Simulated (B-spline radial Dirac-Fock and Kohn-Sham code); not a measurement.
Binding energies of At⁻

System: astatine as At⁻ in the configuration [Xe] 4f14 5d10 6s2 6p6; nuclear rms radius 5.5391 fm (A = 210).

Model: Dirac-Fock (average of configuration) total-energy differences with a finite nucleus, the Breit interaction including its frequency dependence, and self-energy and vacuum-polarisation corrections. Program: a radial B-spline solver. Correlation and solid-state effects are left out. Energies are counted from the vacuum level.

All terms are in eV, carry their sign (relaxation lowers the binding energy) and add up to the binding energy; ⟨r⟩ is the mean radius of the orbital in the initial state.

```tsv
subshell	−ε (Koopmans)	relaxation	Gaunt	retardation	self-energy	vacuum polarisation	binding energy	⟨r⟩ (bohr)
1s	96376.8	-100.13	-403.31	38.26	-249.51	55.87	95717.9	0.015
2s	17621.3	-60.82	-46.86	3.50	-38.73	8.25	17486.6	0.064
2p1/2	16915.0	-66.12	-79.87	8.07	-2.01	0.69	16775.8	0.052
2p3/2	14311.3	-61.38	-52.47	11.94	-3.34	-0.27	14205.8	0.061
3s	4368.9	-34.99	-8.79	0.61	-9.04	1.90	4318.6	0.165
3p1/2	4050.9	-36.38	-15.30	1.30	-0.67	0.17	4000.0	0.156
3p3/2	3456.9	-33.77	-9.60	2.32	-0.85	-0.08	3414.9	0.173
3d3/2	2944.9	-37.17	-6.71	0.62	0.62	-0.09	2902.2	0.150
3d5/2	2821.1	-36.28	-4.60	0.68	0.30	-0.08	2781.1	0.155
4s	1064.5	-16.47	-1.81	0.12	-2.31	0.49	1044.5	0.363
4p1/2	924.1	-16.51	-3.30	0.27	-0.12	0.04	904.4	0.363
4p3/2	773.8	-15.07	-1.82	0.51	-0.16	-0.03	757.2	0.397
4d3/2	546.0	-15.14	-0.90	0.06	0.18	-0.03	530.2	0.399
4d5/2	517.7	-14.69	-0.42	0.08	0.11	-0.03	502.7	0.410
4f5/2	219.3	-14.98	0.28	-0.09	0.15	-0.02	204.6	0.414
4f7/2	212.6	-14.74	0.48	-0.09	0.12	-0.02	198.3	0.419
5s	205.2	-6.68	-0.26	0.00	-0.48	0.10	197.9	0.796
5p1/2	152.8	-6.37	-0.51	0.03	0.00	0.00	146.0	0.842
5p3/2	122.2	-5.73	-0.21	0.08	-0.01	-0.01	116.3	0.923
5d3/2	44.57	-4.88	0.01	-0.01	0.05	-0.01	39.73	1.101
5d5/2	40.37	-4.68	0.07	-0.01	0.04	-0.01	35.78	1.136
6s	18.55	-1.48	-0.01	-0.01	-0.07	0.01	17.01	2.053
6p1/2	5.73	-1.24	-0.03	0.00	0.01	0.00	4.46	2.492
6p3/2	2.31	-0.79	0.00	0.00	0.00	0.00	1.53	3.035
```

For the deepest level, K (1s), the Breit terms make up -0.381 % of the binding energy, QED -0.202 % and orbital relaxation -0.105 %.

Values without a named source are computed, but for edge energies of neutral atoms, which are taken from tables.
